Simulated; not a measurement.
Results of a calculation; reference values are marked as such.
Species: Rn4+. Configuration: [Hg] 6p2. Code: a radial shooting solver on a logarithmic mesh with Libxc functionals. Model: Dirac Kohn-Sham, PBE, spin-unpolarised, spherical densities, point nucleus; open shells fill j = l - 1/2 first.

X-ray form factor f0, the Fourier transform of the density (f0(0) = 82):

sin(theta)/lambda (1/angstrom),f0 (electrons)
0.05,81.252
0.1,79.146
0.15,76.036
0.2,72.351
0.25,68.470
0.3,64.648
0.4,57.653
0.5,51.667
0.6,46.586
0.8,38.537
1,32.391
1.25,26.325
1.5,21.699
2,16.164

Cost: the calculation behind this took 0.19 s (wall time) on one thread (processor not recorded).
